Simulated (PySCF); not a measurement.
These 2 structures share the formula C4H4O4S. Computed with PBE0-D3(BJ)/def2-SVP geometry optimisation, gas phase (PySCF 2.14.0). Energies are electronic, without zero-point or thermal terms, for one conformer each. No frequencies were run at this level. Point groups hold within 0.08 Å.

**Question.** Rank from lowest to highest electronic energy at this level (kcal/mol).
A. `[O:1]=[S:2](=[O:3])([OH:4])[c:5]1[cH:6][cH:7][cH:8][o:9]1` with O1–S2–O4–H -15°, O1–S2–C5–C6 -134°
B. `[O:1]=[S:2](=[O:3])([OH:4])[c:5]1[cH:6][cH:7][o:8][cH:9]1` with O1–S2–O4–H 137°, O1–S2–C5–C6 -165°

**Answer.** B (0.0), A (2.7).

```csv
SMILES,E (Eh),E rel (kcal/mol),dipole (D),point group,"A, B, C (MHz)"
O=S(=O)(O)c1ccoc1,-852.73630,0.0,3.93,C1,"3212, 1039, 930.9"
O=S(=O)(O)c1ccco1,-852.73207,2.7,4.34,C1,"3198, 1090, 968.6"
```

**Question.** How do the relative energies change in single points at PBE0/pcSseg-1 (no added dispersion term) on the same geometries?

**Answer.** 
```
           SMILES  PBE0-D3(BJ)/def2-SVP (kcal/mol)  PBE0/pcSseg-1 (kcal/mol)  shift
O=S(=O)(O)c1ccoc1                              0.0                       0.0    0.0
O=S(=O)(O)c1ccco1                              2.7                       2.7    0.0
```

Each column counts from its own lowest isomer. The order is unchanged; the largest shift is 0.0 kcal/mol.

**Question.** As an exercise, what shares would exp(−E/RT) give at 298.15 K from these electronic energies alone (no entropy, no degeneracies)?

**Answer.** RT = 0.592 kcal/mol: O=S(=O)(O)c1ccoc1 98.9 %, O=S(=O)(O)c1ccco1 1.1 %.

Wall-clock times with 13 atoms in the input: PBE0/pcSseg-1 NMR shielding (2 runs), 25 to 27 s each; PBE0-D3(BJ)/def2-SVP geometry optimisation (2 runs), 86 s to 2.4 min each. They ran on one thread (processor not recorded). The times give a sense of scale, and aren't a controlled comparison.
